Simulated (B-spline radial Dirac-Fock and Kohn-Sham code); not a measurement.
Hs⁸⁰⁺: scattering cross sections and density moments

System: the Hs⁸⁰⁺ ion, configuration [Ar] 3d10 (predicted ground configuration).

Level of theory: configuration-average Dirac-Fock orbitals; a B-spline atomic structure program.

```
Sum of ⟨r⟩                          : 2.380 bohr
Sum of ⟨r²⟩                         : 0.2829 bohr²
Sum of ⟨1/r⟩                        : 850.84 per bohr
Langevin diamagnetic susceptibility : -0.224 × 10⁻⁶ cm³/mol
Lamb shielding (α²/3)Σ⟨1/r⟩         : 15100 ppm
```

Coherent scattering is the Thomson cross section weighted by f₀², without anomalous dispersion; incoherent scattering is Klein-Nishina weighted by S. The Lamb formula is the non-relativistic shielding expression. Electron correlation is left out. A dash stands where the photon energy is too low for the impulse approximation behind that column.

| hν (keV) | coherent (b) | incoherent (b) | incoherent per electron (b) |
| --- | --- | --- | --- |
| 1 | 521.3 | – | – |
| 2 | 520.5 | – | – |
| 5 | 515.3 | – | – |
| 8.0478 | 505.6 | – | – |
| 10 | 497.3 | – | – |
| 17.4793 | 452.9 | – | – |
| 50 | 223.9 | – | – |
| 1000 | 1.785 | 5.622 | 0.201 |

Values without a named source are computed, but for edge energies of neutral atoms, which are taken from tables.
